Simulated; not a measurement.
Starting geometry of a relaxation: MgHF, start shape: linear.

```xyz
3

Mg     0.0000     0.0000     0.0876
H      0.0000     0.0000     1.8254
F      0.0000     0.0000    -1.9130
```
Charge 0, spin multiplicity 1.

Task: Where does a relaxation with r2SCAN0/def2-TZVP, restricted take it?

Result: After 6 energy evaluations the energy has fallen by 11.1 kcal/mol and the intended bonds are there, in a shape that is linear. The end point (C∞v): minimum.

Final distances Mg1–H2 1.683 Å, Mg1–F3 1.746 Å; angles at Mg1 180°.

Bonds are judged by distance (1.2 times the sum of covalent radii, 1.32 for bridging hydrogen, 1.5 where pieces are held stiffly; atoms across a flat four-ring of two O, N, S or halogen bridges, and doubly bridged s-block atoms, are not joined).
